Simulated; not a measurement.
Cartesian coordinates in Å:
```
C 1.193 -0.097 -1.696
S 0.140 1.221 -1.066
C -0.550 0.577 0.406
N -1.360 1.252 1.125
B -0.252 -0.883 0.997
O -0.892 -1.158 2.135
H 0.620 -0.991 -1.932
H 1.626 0.299 -2.615
H 1.997 -0.335 -1.002
H -1.567 2.186 0.772
H 0.469 -1.702 0.513
H -1.425 -0.370 2.363
```

Charge 0, multiplicity 1.

(1) List the PBE0/def2-TZVPP orbital energies in eV. (An estimate is asked.)

## Answers

(1) The program gave: Occupied: -2422.94, -523.17, -391.45, -280.00, -279.25, -218.25, -185.19, -162.10, -162.00, -161.89, -28.94, -25.77, -22.48, -19.01, -16.86, -15.57, -13.74, -13.13, -12.57, -11.87, -11.37, -11.01, -10.32, -9.91, -9.15, -7.89, -7.05. Lowest empty: -1.77, 0.37, 1.35, 1.40, 1.98, 2.08, 2.51, 2.70.
